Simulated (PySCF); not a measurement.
Job file and geometry (Å, from PBE0-D3(BJ)/def2-SVP) of an NMR shielding run on InMe2(PH2) (SMILES [CH3][In]([CH3])[PH2]), GIAO PBE0/pcSseg-1 In:def2-TZVP NMR shielding, core potentials past Kr, else non-relativistic, gas phase (PySCF 2.14.0, density-fitted response routines); density fitting, a coarse starting grid and PySCF grid level 2 are the driver's defaults:

```
$ OMP_NUM_THREADS=1 python probes_run.py task.json out

{"job": {"kind": "nmr", "xc": "PBE0", "basis": {"default": "pcSseg-1", "In": "def2-TZVP"}}, "charge": 0, "multiplicity": 1}
In    -0.061224    -0.078260     0.119558
C      2.105383    -0.166270     0.077912
H      2.438717    -1.014142    -0.538693
H      2.478164    -0.329366     1.101744
H      2.548654     0.761271    -0.311233
C     -1.208292     1.755413    -0.019309
H     -2.288090     1.559554     0.034030
H     -0.983842     2.266712    -0.968103
H     -0.928175     2.433641     0.801727
P     -1.310386    -2.231985     0.525189
H     -2.302235    -1.955797    -0.466336
H     -0.488685    -3.000761    -0.356486
```

Question: Write the output of this run.

Answer: 
```
coarse grid: 44640 points
cycle   1  E = -610.9777025679  dE = -3.162e+01  |g| = 2.297e+00  |ddm| = 4.511e+01
cycle   2  E = -592.0656297483  dE =  1.891e+01  |g| = 8.688e+00  |ddm| = 1.755e+01
cycle   3  E = -612.2084205473  dE = -2.014e+01  |g| = 4.342e-01  |ddm| = 1.560e+01
cycle   4  E = -612.2410550529  dE = -3.263e-02  |g| = 2.495e-01  |ddm| = 7.457e-01
cycle   5  E = -612.2544786483  dE = -1.342e-02  |g| = 5.840e-02  |ddm| = 3.119e-01
cycle   6  E = -612.2554227506  dE = -9.441e-04  |g| = 2.388e-02  |ddm| = 9.196e-02
cycle   7  E = -612.2555620628  dE = -1.393e-04  |g| = 3.183e-03  |ddm| = 3.487e-02
cycle   8  E = -612.2555643784  dE = -2.316e-06  |g| = 8.322e-04  |ddm| = 4.361e-03
final grid: 91368 points
cycle   9  E = -612.2555590035  dE = -5.853e-08  |g| = 8.024e-04  |ddm| = 2.186e-03
cycle  10  E = -612.2555589828  dE =  2.067e-08  |g| = 8.532e-04  |ddm| = 1.765e-03
cycle  11  E = -612.2555591494  dE = -1.667e-07  |g| = 9.125e-05  |ddm| = 8.849e-04
cycle  12  E = -612.2555591517  dE = -2.224e-09  |g| = 1.549e-05  |ddm| = 1.073e-04
cycle  13  E = -612.2555591517  dE = -6.946e-11  |g| = 2.588e-06  |ddm| = 1.973e-05
converged SCF energy = -612.2555591517

GIAO shielding tensors (ppm)
atom      isotropic    diamagn.    paramagn.     s11        s22        s33       span
  0 In         nan         nan         nan        nan        nan        nan        nan
  1 C      184.009     251.932     -67.923    164.081    192.014    195.932     31.851
  2 H       30.904      30.114       0.790     25.451     28.767     38.494     13.043
  3 H       31.162      29.588       1.573     26.233     27.960     39.292     13.059
  4 H       30.685      30.221       0.464     24.978     28.208     38.871     13.893
  5 C      184.029     252.029     -67.999    166.575    192.214    193.300     26.725
  6 H       30.573      29.947       0.626     24.761     29.089     37.869     13.109
  7 H       31.066      30.157       0.908     25.969     27.930     39.299     13.330
  8 H       31.104      29.760       1.344     25.891     27.896     39.524     13.633
  9 P      581.608     966.833    -385.225    545.270    579.182    620.370     75.100
 10 H       29.808      29.209       0.600     24.426     27.194     37.804     13.378
 11 H       29.759      29.229       0.530     24.282     27.234     37.760     13.478
```

Question: Turn these shieldings into chemical shifts. Scale: TMS for ¹³C (σ = 184.41 ppm), ¹H (σ = 31.27 ppm); ³¹P (σ = 310.13 ppm) against H3PO4 (reference shieldings calculated alike).

Answer: Averaging equivalent atoms: C 1/5: 0.4; H 10/11: 1.48; H 2/3/4/6/7/8: 0.35; P 9: -271.5 ppm. No reference was computed at this level for In. Experimental scales use liquid or dissolved standards, which lie at an offset from isolated H3PO4.

In is described by an effective core potential, so it has no shielding of its own here; spin–orbit effects on the atoms bonded to it, which can be large, are absent, and the values of these neighbours are rough.

Size and cost of the density-fitted run: 148 basis functions, 19 s wall time on 1 thread of an Arm Neoverse V1, shared host.
